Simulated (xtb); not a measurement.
xtb input (GFN-FF):

```bash
xtb mol.xyz --gfnff --opt tight --chrg 0 --uhf 1
```
mol.xyz:
```
6

Si    -1.11042029    -0.08949484     0.26156597
P      1.07640026     0.11080290    -0.26180823
H     -1.90868884     0.17960327    -0.96650155
H     -1.44256787     0.94929489     1.27566173
H      1.17425847    -1.10142406    -0.99033351
H      1.57687840    -0.43658982     0.94637320
```

Output:

```
-----------------------------------------------------------
     |                   =====================                   |
     |                           x T B                           |
     |                   =====================                   |
     |                         S. Grimme                         |
     |          Mulliken Center for Theoretical Chemistry        |
     |                    University of Bonn                     |
      -----------------------------------------------------------

   xtb is free software: you can redistribute it and/or modify it under
   the terms of the GNU Lesser General Public License as published by
   the Free Software Foundation, either version 3 of the License, or
   (at your option) any later version.

   xtb is distributed in the hope that it will be useful,
   but WITHOUT ANY WARRANTY; without even the implied warranty of
   MERCHANTABILITY or FITNESS FOR A PARTICULAR PURPOSE.  See the
   GNU Lesser General Public License for more details.

   Cite this work as:
   * C. Bannwarth, E. Caldeweyher, S. Ehlert, A. Hansen, P. Pracht,
     J. Seibert, S. Spicher, S. Grimme, WIREs Comput. Mol. Sci., 2020, 11,
     e01493. DOI: 10.1002/wcms.1493

   for GFN2-xTB:
   * C. Bannwarth, S. Ehlert and S. Grimme., J. Chem. Theory Comput., 2019,
     15, 1652-1671. DOI: 10.1021/acs.jctc.8b01176
   for GFN1-xTB:
   * S. Grimme, C. Bannwarth, P. Shushkov, J. Chem. Theory Comput., 2017,
     13, 1989-2009. DOI: 10.1021/acs.jctc.7b00118
   for GFN0-xTB:
   * P. Pracht, E. Caldeweyher, S. Ehlert, S. Grimme, ChemRxiv, 2019, preprint.
     DOI: 10.26434/chemrxiv.8326202.v1
   for GFN-FF:
   * S. Spicher and S. Grimme, Angew. Chem. Int. Ed., 2020, 59, 15665-15673.
     DOI: 10.1002/anie.202004239

   for ALPB and GBSA implicit solvation:
   * S. Ehlert, M. Stahn, S. Spicher, S. Grimme, J. Chem. Theory Comput.,
     2021, 17, 4250-4261. DOI: 10.1021/acs.jctc.1c00471

   for ddCOSMO and CPCM-X implicit solvation:
   * M. Stahn, S. Ehlert, S. Grimme, J. Phys. Chem. A,
     2023, XX, XXXX-XXXX. DOI: 10.1021/acs.jpca.3c04382

   for DFT-D4:
   * E. Caldeweyher, C. Bannwarth and S. Grimme, J. Chem. Phys., 2017,
     147, 034112. DOI: 10.1063/1.4993215
   * E. Caldeweyher, S. Ehlert, A. Hansen, H. Neugebauer, S. Spicher,
     C. Bannwarth and S. Grimme, J. Chem. Phys., 2019, 150, 154122.
     DOI: 10.1063/1.5090222
   * E. Caldeweyher, J.-M. Mewes, S. Ehlert and S. Grimme, Phys. Chem. Chem. Phys.
     2020, 22, 8499-8512. DOI: 10.1039/D0CP00502A

   for sTDA-xTB:
   * S. Grimme and C. Bannwarth, J. Chem. Phys., 2016, 145, 054103.
     DOI: 10.1063/1.4959605

   in the mass-spec context:
   * V. Asgeirsson, C. Bauer and S. Grimme, Chem. Sci., 2017, 8, 4879.
[...]
------------------------------------------------------------------------

 ANCopt (total)                0 d,  0 h,  0 min,  0.002 sec
 optimizer setup                ...        0 min,  0.000 sec (  8.294%)
 model hessian                  ...        0 min,  0.000 sec ( 12.071%)
 ANC generation                 ...        0 min,  0.000 sec (  9.647%)
 coordinate transformation      ...        0 min,  0.000 sec (  1.929%)
 single point calculation       ...        0 min,  0.000 sec ( 19.883%)
 optimization log               ...        0 min,  0.000 sec ( 14.598%)
 hessian update                 ...        0 min,  0.000 sec (  1.090%)
 rational function              ...        0 min,  0.000 sec ( 15.170%)

================
 final structure:
================
6
 xtb: 6.7.1 (edcfbbe)
Si          -1.12616593202881       -0.39950483403916        0.37125980974896
P            0.90081281466321        0.23613845688785       -0.26833082443485
H           -1.62710889470724        0.31617455607167       -0.77117740828391
H           -1.26868493690504        0.90802934121717        0.95293524606893
H            1.07087422848553       -1.00938019379273       -0.84025652065818
H            1.41613285049234       -0.43926498634480        0.82052730755905

 Bond Distances (Angstroems)
 ---------------------------
Si1-P2=2.2185        Si1-H3=1.4382        Si1-H4=1.4382        P2-Si1=2.2185        P2-H5=1.3811         P2-H6=1.3811
H3-Si1=1.4382        H4-Si1=1.4382        H5-P2=1.3811         H6-P2=1.3811
 Si H  Rav=1.4382 sigma=0.0000  Rmin=1.4382  Rmax=1.4382     2
 P  H  Rav=1.3811 sigma=0.0000  Rmin=1.3811  Rmax=1.3811     2
 P  Si Rav=2.2185 sigma=0.0000  Rmin=2.2185  Rmax=2.2185     1

 selected bond angles (degree)
 --------------------
H3-Si1-P2= 86.94               H4-Si1-P2= 86.94               H4-Si1-H3= 80.46               H5-P2-Si1= 88.48
H6-P2-Si1= 88.48               H6-P2-H5= 80.76

 selected dihedral angles (degree)
 ---------------------------------
H5-P2-Si1-H3=260.70           H5-P2-Si1-H4=180.10           H6-P2-Si1-H3=179.90           H6-P2-Si1-H4= 99.30
           -------------------------------------------------
          |                Final Singlepoint                |
           -------------------------------------------------
         :::::::::::::::::::::::::::::::::::::::::::::::::::::
         ::                     SUMMARY                     ::
         :::::::::::::::::::::::::::::::::::::::::::::::::::::
         :: total energy              -0.484350392912 Eh    ::
         :: gradient norm              0.000061973554 Eh/a0 ::
         ::.................................................::
         :: bond energy               -0.502598197824 Eh    ::
         :: angle energy               0.000359607706 Eh    ::
         :: torsion energy             0.000107498202 Eh    ::
         :: repulsion energy           0.020315728879 Eh    ::
         :: electrostat energy        -0.000178678167 Eh    ::
         :: dispersion energy         -0.002354055162 Eh    ::
         :: HB energy                  0.000000000000 Eh    ::
         :: XB energy                  0.000000000000 Eh    ::
         :: bonded atm energy         -0.000002296546 Eh    ::
         :: external energy            0.000000000000 Eh    ::
         :: add. restraining           0.000000000000 Eh    ::
         :: total charge              -0.000000000000 e     ::
         :::::::::::::::::::::::::::::::::::::::::::::::::::::

           -------------------------------------------------
          |                Property Printout                |
           -------------------------------------------------

molecular dipole:
                 x           y           z       tot (Debye)
 q only:       -0.037      -0.044       0.023       0.158
           -------------------------------------------------
          |                Geometry Summary                 |
           -------------------------------------------------

      molecular mass/u    :       63.0910237
   center of mass at/Å    :       -0.0656100      -0.0654993       0.0361243
  moments of inertia/u·Å² :        0.7713622E+01   0.8060592E+02   0.8161294E+02
rotational constants/cm⁻¹ :        0.2185437E+01   0.2091364E+00   0.2065559E+00

 * 5 selected distances

     #   Z          #   Z                                           value/Å
     1  14 Si       2  15 P                                       2.2185045 (max)
     1  14 Si       3   1 H                                       1.4381599
     1  14 Si       4   1 H                                       1.4381599
     2  15 P        5   1 H                                       1.3810637
     2  15 P        6   1 H                                       1.3810637 (min)

 * 3 distinct bonds (by element types)

   Z      Z             #   av. dist./Å        max./Å        min./Å
   1 H   14 Si          2     1.4381599     1.4381599     1.4381599
   1 H   15 P           2     1.3810637     1.3810637     1.3810637
  14 Si  15 P           1     2.2185045     2.2185045     2.2185045

optimized geometry written to: xtbopt.xyz

           -------------------------------------------------
          | TOTAL ENERGY               -0.484350392912 Eh   |
          | GRADIENT NORM               0.000061973554 Eh/α |
Note: The following floating-point exceptions are signalling: IEEE_UNDERFLOW_FLAG IEEE_DENORMAL
normal termination of xtb
           -------------------------------------------------
########################################################################
[WARNING] Runtime exception occurred
-1- gfnff_setup: Could not read topology file.
########################################################################

------------------------------------------------------------------------
------------------------------------------------------------------------
 total:
 SCF:
 ANC optimizer:
```
